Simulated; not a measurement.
Isolated molecules relaxed with PBE0-D4/def2-TZVP; ΔE leaves out vibrations. CCSD(T)/CBS adds triple-zeta CCSD(T) − MP2 to the extrapolated MP2 energy (def2 sets, frozen cores). DFT in def2-TZVPP. Elements past krypton have def2 core potentials. For Sb outer-core shells are correlated without core-valence functions, which leaves a few kJ/mol of doubt a bond. One conformer a species, not always the lowest.

Consider the redistribution: `[F][SbH][SbH2]` + `CB[CH2][AlH2]` → `CB[CH2][SbH2]` + `[F][SbH][AlH2]`.

`[F][SbH][SbH2]`:

```xyz
6

F     0.941    1.463    1.083
Sb    1.402    0.424   -0.471
Sb   -0.862   -1.283   -0.452
H     0.567    1.465   -1.553
H    -0.317   -1.988    1.005
H    -1.730   -0.081    0.389
```

`CB[CH2][AlH2]`:

Cartesian coordinates in Å:
```
C 1.688 -0.358 0.476
B 0.198 -0.827 0.361
C -0.724 -0.430 -0.785
Al -1.558 1.263 -0.211
H 2.024 0.314 -0.317
H 1.888 0.113 1.445
H 2.333 -1.246 0.462
H -0.257 -1.485 1.264
H -0.215 -0.142 -1.712
H -1.578 -1.089 -0.964
H -0.766 2.625 -0.393
H -3.032 1.261 0.373
```

`CB[CH2][SbH2]`:

```xyz
12

C     0.888   -0.890    0.913
B     0.139    0.458    0.645
C    -1.276    0.532    0.054
Sb   -0.691    0.704   -2.058
H     1.927   -0.873    0.571
H     0.945   -1.017    2.003
H     0.396   -1.776    0.504
H     0.685    1.496    0.921
H    -1.891   -0.369    0.087
H    -1.870    1.425    0.245
H    -0.158   -0.917   -2.170
H     0.905    1.227   -1.715
```

`[F][SbH][AlH2]`:

```xyz
6

F     1.940    1.360   -0.461
Sb    0.153    1.154   -1.175
Al   -0.686   -0.421    0.823
H     0.504   -0.334   -1.970
H    -2.078   -1.166    0.636
H     0.167   -0.593    2.148
```

```json
{"level": "PBE0", "ΔE (kcal/mol)": "12.3"}
{"level": "SCS-MP2/def2-TZVPP", "ΔE (kcal/mol)": "10.5"}
```

(1) What does CCSD(T)/CBS give? (An estimate is asked.)

Largest T1 diagnostic among the species: 0.015.

Results:

(1) The program gave: +10.9 kcal/mol. The listed levels differ from it by 1.4, -0.4 kcal/mol.

In def2-TZVPP, CCSD(T) changes the Hartree–Fock value by −2.6 kcal/mol (the triples alone add −0.2 kcal/mol) and MP2 changes it by −2.0 kcal/mol.

CCSD(T)/CBS has its own doubt, a few kJ/mol and more with outer-core shells, so smaller differences from it don't rank the levels.

Wall-clock times of runs on species here (6 to 12 atoms): PBE0-D4/def2-TZVPP single point (4 runs), 1.2 to 3.5 s each on 2 to 4 threads; PBE0-D4/def2-TZVP relaxation (4 runs), 11 to 56 s each on 2 to 4 threads; PBE0-D4/def2-TZVP vibrational analysis (3 runs), 38 s to 2.7 min each on 2 threads; CCSD(T)/def2-TZVPP single point (4 runs), 22 s to 5.4 min each on 2 to 4 threads. They ran on various AMD EPYC, Arm Neoverse and Intel Xeon processors. The hosts were shared with other jobs. The program was a development build.
